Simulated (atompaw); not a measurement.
## What the settings do to the PAW (atompaw) potential of antimony

Base potential:

```json
{
  "Element": "antimony",
  "Generator": "atompaw 4.2.0.5",
  "Type": "PAW",
  "Functional": "PBE",
  "Relativity": "scalar-relativistic",
  "Frozen core": "[Kr] 4d10",
  "Valence charge": "5",
  "Reference configuration": "5s2 5p3",
  "Partial waves": "5s (bound): rc 2.25 bohr; 5s channel at 2.3 Ry: rc 2.25 bohr; 5p (bound): rc 2.05 bohr; 5p channel at 2 Ry: rc 2.25 bohr; 5d channel at -0.2 Ry: rc 2.25 bohr; 5d channel at 0.3 Ry: rc 2.25 bohr",
  "Local potential": "troulliermartins scheme with l = 3 at 0 Ry, radius 1.80 bohr",
  "Core correction": "smooth core density matched at 1.40 bohr",
  "Augmentation charge": "sinc compensation charge, radius 1.75 bohr; PAW radius 2.25 bohr; waves and projectors: custom rrkj vanderbiltortho"
}
```

All-electron outer shells of the reference configuration (PBE, scalar-relativistic, ld1.x):

```csv
shell,level (eV),outermost node (bohr),outermost maximum (bohr)
4p,-101.79,0.39,0.76
4d,-33.51,0.38,0.84
5s,-12.83,0.95,1.90
5p,-4.83,1.04,2.35
```

Cutoffs, loose and tight: the cutoffs (Ry, on a coarse ladder) from which the occupation-weighted sum of valence levels, in a spherical-Bessel basis at the reference potential, stays within 10 and 1 mRy of its value at 400 Ry. They see the waves, projectors and local potential, not the compensation charge or the core. A dash means not determined.

A true bound ghost makes a file unfit for plane-wave use even where its test errors are small: the radial tests pick states by their node count and pass the ghost by.

```tsv
change	outcome	cutoff, loose	cutoff, tight	bound ghosts
base	generated	6 Ry	15 Ry	s, p, d
non-relativistic; removed wave 5d channel at 0.3 Ry: rc 2.25 bohr	generated	6 Ry	15 Ry	s, p, d
wave 5s (bound): rc 2.25 bohr becomes 5s (bound): rc 1.42 bohr	failed: atompaw: The overlap operator has at least one negative eigenvalue!	–	–	–
wave 5s channel at 2.3 Ry: rc 2.25 bohr becomes 5s channel at 2.3 Ry: rc 1.36 bohr	generated	6 Ry	12 Ry	p, s, d
core [Kr], valence charge 15; reference 4d10 5s2 5p3; waves now 5s (bound): rc 1.95 bohr; 5s channel at 3.45 Ry: rc 2.85 bohr; 5p (bound): rc 2.85 bohr; 5p channel at 3.35 Ry: rc 2.85 bohr; 4d (bound): rc 1.80 bohr; 4d channel at -0.7 Ry: rc 1.80 bohr; 4f channel at 0.3 Ry: rc 2.85 bohr; 4f channel at 0.65 Ry: rc 2.85 bohr; local potential troulliermartins scheme with l = 4 at 0 Ry, radius 2.40 bohr; core correction smooth core density matched at 2.15 bohr; augmentation sinc compensation charge, radius 2.80 bohr; PAW radius 2.85 bohr; waves and projectors: custom rrkj vanderbiltortho	failed: atompaw: The overlap operator has at least one negative eigenvalue!	–	–	–
augmentation sinc compensation charge, radius 1.75 bohr; PAW radius 2.25 bohr; waves and projectors: custom polynom2 7 10 vanderbiltortho	failed: atompaw: The overlap operator has at least one negative eigenvalue!	–	–	–
removed wave 5d channel at 0.3 Ry: rc 2.25 bohr	generated	6 Ry	15 Ry	s, p, d
core correction smooth core density matched at 1.50 bohr	generated	6 Ry	15 Ry	s, p, d
local potential troulliermartins scheme with l = 3 at 0 Ry, radius 1.02 bohr	failed: atompaw: The overlap operator has at least one negative eigenvalue!	–	–	–
```

What comes out with this change to the base: all radii scaled by about 1.10 (s 2.48, p 2.26, d 2.48 bohr); local potential troulliermartins scheme with l = 3 at 0 Ry, radius 1.98 bohr; augmentation sinc compensation charge, radius 1.92 bohr; PAW radius 2.48 bohr; waves and projectors: custom rrkj vanderbiltortho; core correction smooth core density matched at 1.54 bohr?

outcome: generated; cutoff, loose: 6 Ry; cutoff, tight: 8 Ry; bound ghosts: s, d, p.

What comes out with this change to the base: local potential ultrasoft scheme with l = 3 at 0 Ry, radius 1.80 bohr?

outcome: generated; cutoff, loose: 6 Ry; cutoff, tight: 21 Ry; bound ghosts: p, s, d.

What comes out with this change to the base: wave 5d channel at -0.2 Ry: rc 2.25 bohr becomes 5d channel at 5.44 Ry: rc 2.25 bohr?

outcome: generated; cutoff, loose: 6 Ry; cutoff, tight: 15 Ry; bound ghosts: s, p.

Time and hardware: 12 timed runs behind this (4 unconverged or failed) lasted 0.41 to 2.9 s of wall time each (median 2.8 s), on one thread (processor not recorded).
